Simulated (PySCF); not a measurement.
Compound: Au(PMe2H)H, C₂H₈AuP (singlet state).
Bonds: Au1–P2, P2–C3, P2–C4. Hydrogens: H12 on Au1; H5 on P2; H6, H7, H8 on C3; H9, H10, H11 on C4.

Method: PySCF, PBE0-D3(BJ)/def2-SVP geometry optimisation, gas phase, def2 core potentials past Kr.

(1) How far are the bound atoms from Au1?

(2) What is the shape at Au1?

(3) What are the other bond lengths?

(4) Give some angles away from the centre.

(5) What are the rotational constants (commonest isotopes, rigid rotor)?

## Answers

(1) 2 atoms: H12 1.614 Å, P2 2.352 Å. The nearest atom not counted as bound is H5, at 3.24 Å.

(2) Linear: angle 179.0°.

(3) P2–C3, P2–C4 1.831 Å; P2–H5 1.420 Å; C3–H6 and 5 like bonds 1.100 Å.

(4) Au1–P2–C3 116.0°, C3–P2–C4 104.4°.

(5) A = 6097, B = 1259, C = 1103 MHz: a near-prolate asymmetric top.

Point group: Cs (tolerance 0.08 Å). Charge 0, singlet. Whether it is a minimum is left open (no frequencies).

The PBE0-D3(BJ)/def2-SVP geometry optimisation behind this (12 atoms in its input) took 74 s of wall time on one thread (processor not recorded).
